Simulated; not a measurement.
Polarisability of the seaborgium ion Sg2+, [Rn] 5f14 6d3 7s1, at imaginary frequency. Method: scalar-relativistic Kohn-Sham, LB94 model potential, spin-polarised, spherical densities, finite nucleus; open shells are filled with parallel spins first (spin-orbit coupling, left out, can overturn this in heavy ions); Fermi nuclear charge, rms radius 5.97 fm (estimated from 0.836 A^(1/3) + 0.57 fm); computed with a radial shooting solver on a logarithmic mesh with Libxc functionals. Response by self-consistent Sternheimer equations with the Hartree and adiabatic LDA kernel, the relativistic mass of each level held fixed and spin-orbit coupling left out.

w (hartree)  alpha1(iw) (bohr^3)
0.00266                    19.67
0.0143                     19.65
0.0360                     19.53
0.0697                     19.15
0.118                      18.28
0.186                      16.66
0.280                      14.26
0.413                      11.40
0.605                      8.562
0.892                      6.087
1.35                       4.068
2.12                       2.488
3.59                       1.319
6.94                      0.5365
17.5                      0.1241

Static values: alpha1 = 19.67 bohr^3 (2.915 angstrom^3; uncoupled 32.32). C6 = 162.4, triple-dipole C9 = 2124 atomic units. One-pole (London) frequency 4 C6 / (3 alpha1^2) = 0.559 hartree, against 0.984 for minus the highest occupied eigenvalue.

Cost: the run behind this took 2.7 s of wall time on one thread (processor not recorded).
